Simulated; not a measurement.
`CN[SiH](Cl)Cl` + H₂ → `Cl[SiH2]Cl` + CH₃NH₂ at 700 K and 1 bar (hydrogenolysis of the Si–N bond).

Isolated molecules relaxed with PBE0-D4/def2-TZVP; ΔE leaves out vibrations. CCSD(T)/CBS is the MP2 limit (def2-TZVPP, def2-QZVPP) plus CCSD(T) − MP2 in def2-TZVPP, frozen cores. This one scheme is used for every species. Each species was taken in one conformer, which may not be the lowest.

| species | CCSD(T)/CBS energy (Eh) | H − E (kJ/mol) | S (J/(mol·K)) |
| --- | --- | --- | --- |
| `CN[SiH](Cl)Cl` | -1304.53018 | 253.7 | 478.1 |
| H₂ | -1.17544 | 46.8 | 155.3 |
| `Cl[SiH2]Cl` | -1209.93203 | 98.0 | 351.1 |
| CH₃NH₂ | -95.75281 | 207.6 | 296.6 |

H − E and S are ideal-gas, rigid-rotor, harmonic terms from PBE0-D4/def2-TZVP, for one conformer and one mirror image of each species. For small species the MP2-based limit differs from directly extrapolated CCSD(T) by up to some mEh (0.8 for H₂); such offsets cancel only in part. 1 Eh = 2625.50 kJ/mol, R = 8.31446 J/(mol·K).

Task: By hand: ΔE, ΔH, ΔS and ΔG.

Result: ΔE = (-1209.93203) + (-95.75281) − (-1304.53018) − (-1.17544) = 0.02078 Eh = 54.6 kJ/mol. Δ(H − E) = 98.0 + 207.6 − 253.7 − 46.8 = 5.1, so ΔH = 59.7 kJ/mol. ΔS = 351.1 + 296.6 − 478.1 − 155.3 = 14.3 J/(mol·K). ΔG = 59.7 − 700 × (14.3)/1000 = 49.7 kJ/mol.

Task: By hand: the equilibrium constant, and the temperature at which ΔG would vanish if ΔH and ΔS stayed fixed.

Result: log₁₀ K = −ΔG/(RT ln 10) = -3.7. ΔG = 0 at ΔH/ΔS = 4175 K, far beyond where these terms or the molecules hold.

The number of gas molecules stays the same, so ΔS is small and ΔH decides. A doubt of 5 kJ/mol in ΔE shifts log₁₀ K by 0.4 here. Other conformers and mirror images would add mixing entropy, several J/(mol·K) or more a flexible species. These are equilibria of isolated gas molecules and say nothing of rates. Largest T1 diagnostic: 0.009 (customary marks: 0.02 for closed shells, 0.045 for open ones).

Wall-clock times of runs on species here (2 to 10 atoms): CCSD(T)/def2-QZVPP single point, 0.15 s on 2 threads; PBE0-D4/def2-TZVP relaxation (4 runs), 0.15 to 29 s each on 2 to 4 threads; CCSD(T)/def2-TZVPP single point (4 runs), 0.1 s to 1.7 min each on 2 to 4 threads; PBE0-D4/def2-TZVP vibrational analysis (4 runs), 0.15 s to 2.3 min each on 2 to 4 threads. The processor was Intel Xeon Platinum 8488C (where recorded). Some hosts were shared with other jobs. The program was a development build.
